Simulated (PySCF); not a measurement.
**How methods differ on the ionisation energy of Fr⁵⁰⁺**

Fr⁵⁰⁺ [Kr] 4d1 [4d3/2^1, M_J = 3/2] → Fr⁵¹⁺ [Kr], as a difference of total energies. Calculation: PySCF 2.14, in an even-tempered Gaussian basis (16 s from 7.4 bohr⁻², ratio 2.8; 14 p from 9.6 bohr⁻², ratio 2.8; 9 d from 9.6 bohr⁻², ratio 2.8; 3 f from 34 bohr⁻², ratio 3); the two-component X2C-1e Hamiltonian. Correlated levels: [Ar] 3d10 frozen; the 96 highest virtual spinors dropped. "Screened" scales the spin-orbit matrix elements by Boettger's factors to mimic the two-electron term; Breit and QED terms are absent.

```csv
method,ionisation energy (eV)
GHF (spin-free),2748.2
GMP2 (spin-free),2748.1
GHF (screened spin-orbit),2775.5
GMP2 (screened spin-orbit),2775.4
```

Breit and QED terms and the two-electron picture change are absent.

The spin-free rows lack the spin-orbit shift.

For comparison: 2774 ± 4 eV (theoretical estimate listed by NIST; NIST Atomic Spectra Database, ionization energies).
